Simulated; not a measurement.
Question: Neutral radium, [Rn] 7s2. All-electron calculation, non-relativistic Kohn-Sham, PBE, spin-polarised, spherical densities, point nucleus. Program: a radial shooting solver on a logarithmic mesh with Libxc functionals. Every spin shell is full or empty, so the densities are truly spherical. Functionals are evaluated on that one density, not self-consistently. Rank these exchange functionals by their error against the exact value of the orbitals, and give that value: LDA, PW91, PW86, OPTX, WC, AM05, B86b, EV93, revTPSS, SCAN, r2SCAN, TASK.

Answer: Exact: -401.304 hartree. From best to worst, with 100 (|E| - |E exact|)/|E exact| (equal figures are ties): SCAN 0.00, PW91 0.00, B86b -0.05, r2SCAN -0.24, PW86 -0.46, EV93 -0.58, WC -0.64, revTPSS -0.93, TASK -1.80, OPTX +1.95, AM05 -3.51, LDA -3.69.

Cost: the run behind this took 0.31 s (wall time) on one thread (processor not recorded).
